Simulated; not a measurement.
All-electron atom: Cm in [Rn] 5f7 6d1 7s2 (the NIST ground configuration). All-electron calculation, scalar-relativistic Kohn-Sham, PBE, spin-unpolarised, spherical densities, finite nucleus; Fermi nuclear charge, rms radius 5.8153 fm. Program: a radial shooting solver on a logarithmic mesh with Libxc functionals.

Local quantities along the radius. ELF = 1/(1 + alpha^2) is the electron localisation function; alpha = (tau - tau_W)/tau_unif compares the Pauli kinetic energy density with that of the uniform gas. tau is taken from the large components.

```
   r/bohr * ELF (the largest magnitude, 0.999, reaches the edge; | marks zero)
 0.001438 |                                                      *
 0.001997 |                                                      *
 0.002794 |                                                      *
  0.00391 |                                                      *
 0.005471 |                                                     *
 0.007656 |                                                   *
  0.01071 |                                        *
  0.01499 |                     *
  0.02098 |                   *
  0.02912 |                                  *
  0.04075 |                                        *
  0.05703 |                          *
   0.0798 |                     *
   0.1117 |                                     *
   0.1563 |                         *
   0.2187 |                      *
    0.306 |                                      *
   0.4248 |                    *
   0.5944 |                           *
   0.8318 |                              *
    1.164 |                      *
    1.629 |                            *
    2.279 |               *
    3.189 |           *
    4.463 |                          *
    6.195 |               *
    8.669 |*
    12.13 *
```

On this mesh the ELF has minima near r = 0.018, 0.067, 0.18, 0.50, 1.2, 2.7 bohr, which separate the shells, and maxima near 0.041 (0.74), 0.11 (0.69), 0.31 (0.72), 0.70 (0.64), 1.6 (0.53), 4.5 (0.49).

The run behind this took 0.27 s of wall time on one thread of Arm Neoverse N1. The host was shared with other jobs, which can slow a run.
